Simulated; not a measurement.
Saddle point of C2H6BFO, singlet (C₂H₆BFO ([CH3][O][B]([CH3])[F]) → CH₂BF ([CH2][B][F]) + CH₄O ([CH3][OH]) (still joined by a long B–O bond); bonds formed: O2–H5; bonds broken: C4–H5; bonds weakened to dative contacts: B1–O2), PBE0-D4/def2-TZVP structure:

B1  (-0.045, 0.700, -0.872)
O2  (0.739, 0.223, 0.348)
C3  (0.964, -1.169, 0.597)
C4  (-1.365, 1.016, -0.356)
H5  (-0.174, 0.798, 0.724)
F6  (0.694, 0.910, -1.949)
H7  (1.541, -1.572, -0.235)
H8  (0.014, -1.699, 0.681)
H9  (1.532, -1.265, 1.521)
H10  (-2.052, 1.725, -0.802)
H11  (-1.849, 0.333, 0.343)
(Å)

Energies are electronic, without zero-point energy. Barriers and step energies count from the start structure reached by relaxing down the imaginary mode; all methods use the PBE0-D4 structures, on which another method's saddle can fall below an end. Program: an electronic-structure code. Basis: def2-TZVPP, with def2-QZVPP for the basis limit. Cores are frozen in the correlated methods. B3LYP uses VWN-RPA correlation. Extrapolation: Hartree–Fock as exp(−7.88 √X), correlation as X^−2.97.

```csv
method,barrier (eV),step energy (eV)
SPW92,3.200,2.963
PBE-D4,3.376,3.021
BLYP-D4,?,3.024
r2SCAN-D4,3.578,3.118
B97M-V,3.725,3.146
PBE0-D4,3.597,3.121
B3LYP-D4,?,3.108
r2SCAN0-D4,3.713,3.174
BHLYP-D4,3.933,3.221
CAM-B3LYP-D4,3.745,3.159
wB97X-V,3.762,3.190
wB97M-V,?,3.100
B2PLYP,3.715,3.139
PBE-QIDH,3.736,3.187
RPA on PBE,3.688,3.083
HF,4.359,3.380
MP2,3.663,3.126
CCSD,3.845,3.156
CCSD(T),3.725,3.107
```

Fill in the withheld barriers. (An estimate is asked for; the value comes from the calculation.)

The calculation gives: B3LYP-D4 3.671; wB97M-V 3.666; BLYP-D4 3.500 eV. Each is the energy of the saddle less that of the start structure, by the same method.

For comparison, the barrier by CCSD(T) at an estimated basis limit (MP2 extrapolated from triple and quadruple zeta, plus CCSD(T) − MP2 in triple zeta) is 3.721 eV.

T1 diagnostic: at most 0.013. The start structure is not quite a true minimum (one mode of 30i cm⁻¹).

Labels in which every atom is bracketed show which atoms are joined, not bond orders.

For scale, one of the runs: CCSD(T)/def2-TZVPP, 239 basis functions, launched by `dft run in.yaml --threads 4 --pin off --events-out ev --progress --plain --max-ram 9574MiB`. Hardware: 4 CPU threads of an Arm Neoverse V2, shared host. Wall time 2.2 min; peak host memory 4.9 GiB.
